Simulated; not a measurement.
Pulling on the Ge1–Cl3 bond in ClGeH (SMILES [Cl][GeH]) (multiplicity 1 held, fragments rigid). Energies count from the point at 2.207 Å.
Geometry at that point (charge 0, multiplicity 1):
```csv
atom,x (Å),y (Å),z (Å)
Ge,0.5286,-0.1625,0.5049
H,1.6204,-0.3833,-0.6516
Cl,-1.0904,0.3284,-0.9121
```

R- and RO- levels are restricted; in cc, def2 and unpolarised 6-31G sets they are followed outwards from rest. U- levels take the lowest unrestricted solution at each point, which mixes spins at long bonds. Active spaces are followed from a long bond inwards. Levels need not reach the same state.

Correlated levels freeze the cores. Filled d and f shells under p-block atoms count as core.

The values were computed with an electronic-structure code (Gaussian basis) for Hartree–Fock, density functionals and correlated methods. Values without a source in brackets are computed.

```csv
level,energy at R = 7.062 Å (kcal/mol)
R-HF/def2-SVP,143.78
U-HF/def2-SVP,64.94
R-MP2/def2-SVP,113.17
R-SCS-MP2/def2-SVP,104.68
R-CCSD(T)/def2-SVP,-18.21
"CASSCF(6,4)/def2-SVP",76.38
"SC-NEVPT2 on CASSCF(6,4)/def2-SVP",(withheld)
"FIC-MRCISD on CASSCF(6,4)/def2-SVP",84.12
"FIC-MRCISD+Q on CASSCF(6,4)/def2-SVP",85.08
```

The negative R-CCSD(T) value is a failure of the method, not the bond's true energy: coupled cluster on a closed-shell reference breaks down at so long a bond, and its curve has turned over.

Problem. Some entries are withheld; supply them.

Solution. 
- SC-NEVPT2 on CASSCF(6,4)/def2-SVP, energy at R = 7.062 Å (kcal/mol): 88.73

Doubts at one or more of the structures used: a restricted determinant that unrestricted orbitals would lower (R-HF/def2-SVP, R-MP2/def2-SVP, R-SCS-MP2/def2-SVP, R-CCSD(T)/def2-SVP); a spin-contaminated determinant (U-HF/def2-SVP); other coupled-cluster roots lie near (R-CCSD(T)/def2-SVP); T1 above 0.05 (R-CCSD(T)/def2-SVP); active orbitals that take no part (CASSCF(6,4)/def2-SVP, SC-NEVPT2 on CASSCF(6,4)/def2-SVP, FIC-MRCISD on CASSCF(6,4)/def2-SVP, FIC-MRCISD+Q on CASSCF(6,4)/def2-SVP).

The program is an electronic-structure code.
